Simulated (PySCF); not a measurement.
Po²⁺: excitation energy

Po²⁺ [Xe] 4f14 5d10 6s2 6p2 (3P) → Po²⁺ [Xe] 4f14 5d10 6s1 6p3 (5S), as a difference of total energies. Computed with PySCF 2.14 in aug-cc-pVTZ-PP with one added diffuse shell each of d, f type with ECP60MDF (6s5p5d3f, 67 functions), with scalar relativity through the core potential. Correlated levels: valence: 5s2 5p6 5d10 frozen. The calculations carry no spin-orbit coupling.

| method | excitation energy (eV) |
| --- | --- |
| UHF | 7.900 |
| MP2 (valence) | 8.568 |
| SCS-MP2 (valence) | 8.866 |
| CCSD (valence) | 8.723 |
| CCSD(T) (valence) | 8.741 |

Q: How much does correlation contribute at CCSD(T) (valence)?

A: 8.741 − (7.900) = 0.841 eV, measured against UHF.

Spin-orbit coupling is strong in these open shells (close to jj coupling). The scalar numbers leave it out and a first-order estimate fails, so it can dominate the gap to the real levels.
